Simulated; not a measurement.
The numbers below are computed, except where a source is named.
Ge3+, 29 electrons, occupied as [Ar] 3d10 4s1 (the NIST ground configuration). Code: a radial shooting solver on a logarithmic mesh with Libxc functionals. Model: scalar-relativistic Kohn-Sham, BLYP, spin-polarised, spherical densities, finite nucleus; open shells are filled with parallel spins first; Fermi nuclear charge, rms radius 4.0742 fm.

Normalised radial functions P(r) = r R(r), r in bohr:

r,3s down,4p up
0.003989,0.1637,0.0019
0.004534,0.1820,0.0024
0.005195,0.2031,0.0031
0.005951,0.2259,0.0040
0.006764,0.2487,0.0051
0.007749,0.2743,0.0065
0.008808,0.2993,0.0082
0.01009,0.3264,0.0104
0.01156,0.3533,0.0132
0.01314,0.3776,0.0166
0.01505,0.4011,0.0210
0.01725,0.4208,0.0264
0.0196,0.4340,0.0327
0.02246,0.4404,0.0408
0.02573,0.4362,0.0506
0.02924,0.4202,0.0615
0.0335,0.3874,0.0751
0.03838,0.3357,0.0907
0.04362,0.2676,0.1072
0.04998,0.1735,0.1265
0.05726,0.0570,0.1468
0.06508,-0.0708,0.1661
0.07456,-0.2209,0.1854
0.08542,-0.3770,0.2015
0.09709,-0.5182,0.2116
0.1112,-0.6467,0.2142
0.1264,-0.7310,0.2063
0.1448,-0.7632,0.1841
0.1659,-0.7192,0.1454
0.1886,-0.5981,0.0932
0.2161,-0.3826,0.0221
0.2475,-0.0884,-0.0614
0.2814,0.2385,-0.1452
0.3223,0.6034,-0.2308
0.3693,0.9428,-0.3018
0.4197,1.1986,-0.3445
0.4809,1.3689,-0.3545
0.5509,1.4166,-0.3213
0.6262,1.3527,-0.2491
0.7174,1.1918,-0.1324
0.8219,0.9711,0.0170
0.9341,0.7450,0.1761
1.07,0.5187,0.3500
1.226,0.3305,0.5123
1.394,0.1979,0.6391
1.597,0.1035,0.7315
1.815,0.0505,0.7683
2.079,0.0207,0.7493
2.382,0.0073,0.6746
2.707,0.0023,0.5663
3.101,0.0006,0.4310
3.553,0.0001,0.2976
4.038,0.0000,0.1904
4.627,0.0000,0.1055
5.301,0.0000,0.0511
6.025,0.0000,0.0225
6.902,0.0000,0.0080

3s down: eigenvalue -202.12 eV, 2 radial nodes at r = 0.0607, 0.257 bohr, <r> = 0.624 bohr, 90 % of the charge inside 0.933 bohr. 4p up (empty): eigenvalue -30.825 eV, 2 radial nodes at r = 0.224, 0.810 bohr, <r> = 2.13 bohr, 90 % of the charge inside 3.14 bohr.

Timing: the calculation behind this took 0.17 s on one thread (processor not recorded).
